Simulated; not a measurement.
Values are calculated unless marked as measured or tabulated.
All-electron atom: Ag13+ in [Ar] 3d10 4s2 4p4 (the NIST ground configuration).

Level of theory: Dirac Kohn-Sham, exchange-only LDA, spin-unpolarised, spherical densities, point nucleus; open shells fill j = l - 1/2 first (a radial shooting solver on a logarithmic mesh with Libxc functionals).

Energy parts (hartree):
| part | energy |
|---|---|
| total | -5250.91708 |
| kinetic | 5500.47004 |
| electron-nucleus | -12371.04033 |
| Hartree | 1750.13348 |
| exchange | -130.48026 |

Orbitals (lengths in bohr, moments of r in powers of bohr; <r^-3> diverges for s and p1/2; r(90%) holds 90 % of the orbital's charge):
1s1/2: occ. 2; eigenvalue (hartree) -940.0626; <r> 0.03114; r(90%) 0.0559; small-component weight 2.96e-02
2s1/2: occ. 2; eigenvalue (hartree) -147.6946; <r> 0.1346; r(90%) 0.208; small-component weight 6.20e-03
2p1/2: occ. 2; eigenvalue (hartree) -138.1151; <r> 0.1141; r(90%) 0.187; small-component weight 6.22e-03
2p3/2: occ. 4; eigenvalue (hartree) -131.6782; <r^-3> 3494; <r> 0.1192; r(90%) 0.194; small-component weight 5.97e-03
3s1/2: occ. 2; eigenvalue (hartree) -35.56603; <r> 0.3669; r(90%) 0.540; small-component weight 1.76e-03
3p1/2: occ. 2; eigenvalue (hartree) -31.75741; <r> 0.3580; r(90%) 0.539; small-component weight 1.71e-03
3p3/2: occ. 4; eigenvalue (hartree) -30.60443; <r^-3> 636.3; <r> 0.3687; r(90%) 0.554; small-component weight 1.64e-03
3d3/2: occ. 4; eigenvalue (hartree) -23.86604; <r^-3> 98.52; <r> 0.3397; r(90%) 0.537; small-component weight 1.53e-03
3d5/2: occ. 6; eigenvalue (hartree) -23.63125; <r^-3> 92.76; <r> 0.3431; r(90%) 0.542; small-component weight 1.52e-03
4s1/2: occ. 2; eigenvalue (hartree) -12.89517; <r> 0.8296; r(90%) 1.18; small-component weight 5.59e-04
4p1/2: occ. 2; eigenvalue (hartree) -11.55902; <r> 0.8562; r(90%) 1.23; small-component weight 5.21e-04
4p3/2: occ. 2; eigenvalue (hartree) -11.29755; <r^-3> 145.7; <r> 0.8747; r(90%) 1.26; small-component weight 5.06e-04
4d3/2: occ. 0; eigenvalue (hartree) -9.08689; <r^-3> 20.03; <r> 0.9322; r(90%) 1.37; small-component weight 4.30e-04
4d5/2: occ. 0; eigenvalue (hartree) -9.03930; <r^-3> 18.90; <r> 0.9375; r(90%) 1.37; small-component weight 4.27e-04
4f5/2: occ. 0; eigenvalue (hartree) -6.65310; <r^-3> 2.678; <r> 1.019; r(90%) 1.53; small-component weight 2.81e-04
4f7/2: occ. 0; eigenvalue (hartree) -6.64739; <r^-3> 2.655; <r> 1.020; r(90%) 1.53; small-component weight 2.81e-04
5s1/2: occ. 0; eigenvalue (hartree) -6.51244; <r> 1.540; r(90%) 2.15; small-component weight 2.52e-04
5p1/2: occ. 0; eigenvalue (hartree) -5.96490; <r> 1.609; r(90%) 2.25; small-component weight 2.36e-04
5p3/2: occ. 0; eigenvalue (hartree) -5.86889; <r^-3> 53.77; <r> 1.635; r(90%) 2.29; small-component weight 2.32e-04

The highest occupied level is 4p3/2 at -307.42 eV. The density falls to 0.001 e/bohr^3 at r = 1.95 bohr.

The calculation behind this took 0.1 s (wall time) on one thread (processor not recorded).
